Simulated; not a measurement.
Calculated with an electronic-structure code (gas phase, PBE0-D4/def2-TZVP geometries, no zero-point term in ΔE). CCSD(T)/CBS adds triple-zeta CCSD(T) − MP2 to the extrapolated MP2 energy (def2 sets, frozen cores). This one scheme is used for every species. Functionals use def2-TZVPP. B3LYP here is the variant with VWN-RPA as its local correlation; programs differ in this. For Ge outer-core shells are correlated without core-valence functions, which leaves a few kJ/mol of doubt a bond. Scalar relativity is left out up to krypton. Each species was taken in one conformer, which may not be the lowest.

Consider the formal exchange of groups at a C–O bond: `OC[SiH](O)F` + `[OH][GeH3]` → `[OH][GeH2][CH2][SiH](O)F` + H₂O.

```tsv
level	ΔE (eV)
r2SCAN-D4	-1.39
PBE	-1.27
PBE0	-1.34
B3LYP	-1.22
HF/def2-TZVPP	-1.18
HF/def2-QZVPP	-1.17
SCS-MP2/def2-QZVPP	-1.46
HF/CBS(def2)	-1.17
```

(1) What does CCSD(T)/CBS give? (Estimate.)

Largest T1 diagnostic among the species: 0.012.

Answers

(1) Computed: -1.51 eV. The listed levels differ from it by 0.12, 0.24, 0.17, 0.29, 0.33, 0.34, 0.05, 0.34 eV.

From PBE to PBE0 (25 % exact exchange), in def2-TZVPP and without D4, ΔE moves by −0.06 eV. In def2-TZVPP, CCSD(T) changes the Hartree–Fock value by −0.28 eV (the triples alone add −0.03 eV) and MP2 changes it by −0.39 eV. The D4 term adds −0.12 eV with B3LYP and −0.07 eV with PBE0; it sums over pairs of atoms, weighted by their polarisabilities, and B3LYP, whose exchange is more repulsive, gets the larger term.

CCSD(T)/CBS has its own doubt, a few kJ/mol and more with outer-core shells, so smaller differences from it don't rank the levels.

Wall-clock times of runs on species here (3 to 13 atoms): PBE0-D4/def2-TZVPP single point (4 runs), 0.2 to 3.3 s each on 2 to 4 threads, plus one NVIDIA H100 GPU for one of the runs; PBE0-D4/def2-TZVP relaxation (4 runs), 0.8 to 44 s each on 2 to 4 threads, plus one NVIDIA H100 GPU for one of the runs. They ran on various AMD EPYC, Arm Neoverse and Intel Xeon processors (where recorded). Some hosts and some GPUs were shared, so the times are rough. The program was a development build.
